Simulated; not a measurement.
Results of a calculation; reference values are marked as such.
All-electron atom: Cs in [Kr] 4d10 5s2 5p5 6s1 5d1 (not the ground configuration). Code: a radial shooting solver on a logarithmic mesh with Libxc functionals. Model: scalar-relativistic Kohn-Sham, r2SCAN, spin-polarised, spherical densities, finite nucleus; open shells are filled with parallel spins first (spin-orbit coupling, left out, can overturn this in heavy ions); meta-GGA in the generalised Kohn-Sham scheme; Fermi nuclear charge, rms radius 4.8041 fm.

Local quantities along the radius. ELF = 1/(1 + alpha^2) is the electron localisation function; alpha = (tau - tau_W)/tau_unif compares the Pauli kinetic energy density with that of the uniform gas (summed over spins). tau is taken from the large components.

```
   r/bohr * ELF (the largest magnitude, 0.999, reaches the edge; | marks zero)
 0.001702 |                                                      *
 0.001981 |                                                      *
 0.002325 |                                                      *
 0.002706 |                                                      *
  0.00315 |                                                      *
 0.003697 |                                                      *
 0.004304 |                                                      *
 0.005051 |                                                      *
  0.00588 |                                                      *
   0.0069 |                                                      *
 0.008033 |                                                      *
 0.009352 |                                                      *
  0.01097 |                                                     *
  0.01278 |                                                     *
  0.01499 |                                                    *
  0.01745 |                                                  *
  0.02048 |                                              *
  0.02384 |                                       *
  0.02776 |                             *
  0.03257 |                    *
  0.03792 |                 *
   0.0445 |                  *
  0.05181 |                         *
   0.0608 |                                 *
  0.07078 |                                       *
   0.0824 |                                        *
  0.09669 |                                     *
   0.1126 |                             *
   0.1321 |                   *
   0.1538 |                 *
   0.1805 |                        *
   0.2101 |                                  *
   0.2446 |                                        *
    0.287 |                                        *
   0.3341 |                                *
   0.3921 |               *
   0.4565 |          *
   0.5357 |                      *
   0.6236 |                                     *
    0.726 |                                         *
    0.852 |                                     *
   0.9918 |                           *
    1.164 |               *
    1.355 |               *
     1.59 |                          *
    1.851 |                                     *
    2.155 |                                      *
    2.529 |                              *
    2.944 |                 *
    3.455 |          *
    4.022 |             *
     4.72 |                      *
    5.495 |                           *
    6.397 |                          *
    7.507 |                 *
    8.739 |      *
    10.26 | *
    11.94 *
    14.01 *
    16.31 *
```

On this mesh the ELF has minima near r = 0.038, 0.15, 0.46, 1.4, 3.5 bohr, which separate the shells, and maxima near 0.082 (0.75), 0.29 (0.75), 0.73 (0.77), 2.2 (0.72), 5.5 (0.51).

Cost: the calculation behind this took 0.24 s of wall time on one thread of Intel Xeon Platinum 8375C. The host was shared with other jobs, which can slow a run.
